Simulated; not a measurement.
Program: an electronic-structure code.

The input (input.yaml):

```yaml
crystal:
  periodic: [false, false, false]
  atoms:
    - { symbol: Si, position_ang: [-0.465008, -0.219551, 0.147668] }
    - { symbol: O, position_ang: [-0.616244, -0.233338, 1.773241] }
    - { symbol: H, position_ang: [-0.120918, 0.487756, 2.195613] }
    - { symbol: O, position_ang: [1.098248, 0.216514, -0.308561] }
    - { symbol: H, position_ang: [1.674069, -0.538123, -0.478643] }
    - { symbol: O, position_ang: [-1.476016, 0.904302, -0.487324] }
    - { symbol: H, position_ang: [-1.367371, 1.09884, -1.422488] }
    - { symbol: O, position_ang: [-0.660865, -1.740013, -0.448357] }
    - { symbol: H, position_ang: [-1.277902, -2.310556, 0.019061] }
    - { symbol: F, position_ang: [1.365259, 1.679415, 1.771374] }
    - { symbol: H, position_ang: [1.501451, 1.223752, 0.950716] }
basis:
  gaussian: { orbitals: def2-SVP }
hamiltonian:
  xc: pbe0
neb:
  order_check: false
  images: 9
  f_tol: 0.05
  max_iterations: 3
  final_atoms:
    - { symbol: Si, position_ang: [0.74830291, 0.19743082, -0.24202928] }
    - { symbol: O, position_ang: [-1.48982501, -0.44311138, 2.11373332] }
    - { symbol: H, position_ang: [-1.57138698, 0.24452891, 1.42880988] }
    - { symbol: O, position_ang: [0.93191891, -0.10348668, -1.84285119] }
    - { symbol: H, position_ang: [1.25203628, -0.97762672, -2.08246439] }
    - { symbol: O, position_ang: [-0.63232232, 1.09762822, -0.02209856] }
    - { symbol: H, position_ang: [-0.89797007, 1.65844542, -0.75806268] }
    - { symbol: O, position_ang: [0.6568105, -1.14184565, 0.66749779] }
    - { symbol: H, position_ang: [-0.09250748, -1.11852307, 1.3091229] }
    - { symbol: F, position_ang: [1.98911731, 1.11289073, 0.23285438] }
    - { symbol: H, position_ang: [-1.23947105, 0.04266741, 2.90778781] }
  initial_path:
    images:
      - { positions_ang: [[-0.465008, -0.219551, 0.147668], [-0.616244, -0.233338, 1.773241], [-0.120918, 0.487756, 2.195613], [1.098248, 0.216514, -0.308561], [1.674069, -0.538123, -0.478643], [-1.476016, 0.904302, -0.487324], [-1.367371, 1.09884, -1.422488], [-0.660865, -1.740013, -0.448357], [-1.277902, -2.310556, 0.019061], [1.365259, 1.679415, 1.771374], [1.501451, 1.223752, 0.950716]] }
      - { positions_ang: [[-0.37087997, -0.17859773, 0.11876954], [-0.49588739, -0.16999086, 1.82473289], [-0.27947187, 0.34573624, 2.23131158], [1.19733656, 0.17921813, -0.35551673], [1.72999521, -0.61275015, -0.5051209], [-1.34899352, 0.98146973, -0.51555664], [-1.45091978, 1.08019937, -1.3073382], [-0.67222828, -1.68113519, -0.45764308], [-1.25402541, -2.22713908, 0.07440351], [1.27674787, 1.65363631, 1.52373763], [1.32302956, 1.19835123, 1.08052041]] }
      - { positions_ang: [[-0.27675193, -0.13764446, 0.08987108], [-0.37553078, -0.10664373, 1.87622477], [-0.43802573, 0.20371648, 2.26701015], [1.29642512, 0.14192227, -0.40247246], [1.78592142, -0.68737729, -0.5315988], [-1.22197104, 1.05863746, -0.54378928], [-1.53446856, 1.06155873, -1.1921884], [-0.68359156, -1.62225738, -0.46692916], [-1.23014881, -2.14372216, 0.12974603], [1.18823674, 1.62785762, 1.27610126], [1.14460813, 1.17295047, 1.21032481]] }
      - { positions_ang: [[-0.1826239, -0.09669119, 0.06097262], [-0.25517417, -0.04329659, 1.92771666], [-0.5965796, 0.06169673, 2.30270873], [1.39551368, 0.1046264, -0.44942819], [1.84184763, -0.76200444, -0.5580767], [-1.09494856, 1.13580519, -0.57202192], [-1.61801734, 1.0429181, -1.0770386], [-0.69495483, -1.56337957, -0.47621524], [-1.20627222, -2.06030524, 0.18508854], [1.09972562, 1.60207893, 1.02846488], [0.96618669, 1.1475497, 1.34012922]] }
      - { positions_ang: [[-0.08849586, -0.05573792, 0.03207416], [-0.13481756, 0.02005054, 1.97920854], [-0.75513347, -0.08032303, 2.3384073], [1.49460224, 0.06733053, -0.49638392], [1.89777385, -0.83663159, -0.5845546], [-0.96792608, 1.21297291, -0.60025456], [-1.70156612, 1.02427746, -0.9618888], [-0.70631811, -1.50450176, -0.48550132], [-1.18239562, -1.97688833, 0.24043105], [1.01121449, 1.57630024, 0.78082851], [0.78776526, 1.12214894, 1.46993362]] }
      - { positions_ang: [[0.00563217, -0.01478465, 0.0031757], [-0.01446095, 0.08339768, 2.03070043], [-0.91368733, -0.22234279, 2.37410588], [1.5936908, 0.03003467, -0.54333965], [1.95370006, -0.91125874, -0.6110325], [-0.8409036, 1.29014064, -0.6284872], [-1.7851149, 1.00563683, -0.84673899], [-0.71768139, -1.44562395, -0.4947874], [-1.15851903, -1.89347141, 0.29577357], [0.92270336, 1.55052155, 0.53319214], [0.60934382, 1.09674817, 1.59973803]] }
      - { positions_ang: [[0.15416632, 0.02765844, -0.04586529], [-0.30953376, -0.02190413, 2.04730701], [-1.04522726, -0.12896845, 2.18504668], [1.46133642, 0.0033304, -0.80324196], [1.8133673, -0.92453233, -0.90531887], [-0.79918735, 1.25163816, -0.50720947], [-1.60768593, 1.13619854, -0.82900373], [-0.44278301, -1.38486829, -0.26233036], [-0.94531672, -1.73848174, 0.49844343], [1.13598615, 1.46299539, 0.47312459], [0.23958085, 0.88593202, 1.86134798]] }
      - { positions_ang: [[0.30270047, 0.07010154, -0.09490629], [-0.60460658, -0.12720595, 2.06391359], [-1.17676719, -0.03559411, 1.99598748], [1.32898204, -0.02337387, -1.06314427], [1.67303454, -0.93780593, -1.19960525], [-0.75747109, 1.21313567, -0.38593174], [-1.43025697, 1.26676026, -0.81126847], [-0.16788463, -1.32411263, -0.02987332], [-0.73211441, -1.58349207, 0.7011133], [1.34926894, 1.37546922, 0.41305704], [-0.13018213, 0.67511587, 2.12295794]] }
      - { positions_ang: [[0.45123462, 0.11254463, -0.14394729], [-0.89967939, -0.23250776, 2.08052017], [-1.30830712, 0.05778023, 1.80692828], [1.19662766, -0.05007814, -1.32304657], [1.53270179, -0.95107953, -1.49389163], [-0.71575483, 1.17463319, -0.26465401], [-1.252828, 1.39732198, -0.79353321], [0.10701374, -1.26335697, 0.20258371], [-0.5189121, -1.42850241, 0.90378317], [1.56255173, 1.28794306, 0.35298948], [-0.4999451, 0.46429972, 2.3845679]] }
      - { positions_ang: [[0.59976877, 0.15498773, -0.19298828], [-1.1947522, -0.33780957, 2.09712674], [-1.43984705, 0.15115457, 1.61786908], [1.06427329, -0.07678241, -1.58294888], [1.39236903, -0.96435312, -1.78817801], [-0.67403858, 1.1361307, -0.14337629], [-1.07539904, 1.5278837, -0.77579794], [0.38191212, -1.20260131, 0.43504075], [-0.30570979, -1.27351274, 1.10645304], [1.77583452, 1.20041689, 0.29292193], [-0.86970808, 0.25348356, 2.64617786]] }
      - { positions_ang: [[0.74830291, 0.19743082, -0.24202928], [-1.48982501, -0.44311138, 2.11373332], [-1.57138698, 0.24452891, 1.42880988], [0.93191891, -0.10348668, -1.84285119], [1.25203628, -0.97762672, -2.08246439], [-0.63232232, 1.09762822, -0.02209856], [-0.89797007, 1.65844542, -0.75806268], [0.6568105, -1.14184565, 0.66749779], [-0.09250748, -1.11852307, 1.3091229], [1.98911731, 1.11289073, 0.23285438], [-1.23947105, 0.04266741, 2.90778781]] }
  spring: -5.0
```

Run as:

```bash
$ dft run input.yaml --threads 4 --pin off --max-ram 5120MiB --backend cpu --events-out ev --progress --plain --runs-dir out
```

Question: What does the program answer?

Answer: The program refused the input.

```
Error: invalid value for `neb.spring`: must be finite and > 0; got -5 eV/Å²
```

The PBE0/def2-SVP path search behind this (11 atoms in its input) lasted 0.03 s of wall time on 4 threads of Arm Neoverse V2. The host was shared with other jobs. The program was a development build.
